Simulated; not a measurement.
Values are calculated unless marked as measured or tabulated.
The thorium ion Th4+, configuration [Xe] 4f14 5d9 5f1 6s2 6p6 (not the ground configuration).

Code: a radial shooting solver on a logarithmic mesh with Libxc functionals. Model: non-relativistic Kohn-Sham, PBE, spin-polarised, spherical densities, point nucleus; open shells are filled with parallel spins first (spin-orbit coupling, left out, can overturn this in heavy ions); relativity is left out, which matters for an element this heavy.

Energy parts (eV):
part                       energy
total                  -662813.31
kinetic                 662678.83
electron-nucleus      -1568952.30
Hartree                 254843.66
exchange-correlation    -11383.50

Orbitals (lengths in bohr, moments of r in powers of bohr):
orbital	occ.	eigenvalue (eV)	<1/r>
1s up	1	-96002.52	89.44
1s down	1	-96002.52	89.44
2s up	1	-16600.74	21.19
2s down	1	-16600.51	21.19
2p up	3	-16048.67	21.23
2p down	3	-16048.49	21.23
3s up	1	-4178.019	8.322
3s down	1	-4177.789	8.322
3p up	3	-3909.561	8.285
3p down	3	-3909.345	8.285
3d up	5	-3408.251	8.233
3d down	5	-3408.015	8.233
4s up	1	-1067.985	3.748
4s down	1	-1067.789	3.748
4p up	3	-945.2875	3.670
4p down	3	-945.0744	3.670
4d up	5	-716.9869	3.515
4d down	5	-716.7247	3.515
4f up	7	-401.9470	3.266
4f down	7	-401.6291	3.267
5s up	1	-262.4697	1.724
5s down	1	-260.9654	1.726
5p up	3	-215.8119	1.635
5p down	3	-214.2579	1.637
5d up	5	-134.7562	1.438
5d down	4	-133.1492	1.439
6s up	1	-68.8115	0.7704
6s down	1	-68.1143	0.7650
6p up	3	-54.8204	0.6969
6p down	3	-54.2789	0.6917
5f up	1	-44.8247	1.005
5f down	0	-43.5176	0.9954

The highest occupied level is 5f up at -44.825 eV. Virial ratio -V/T = 2.00020. Spin moment in Bohr magnetons: 2.

Timing: the run behind this took 0.19 s on one thread (processor not recorded).
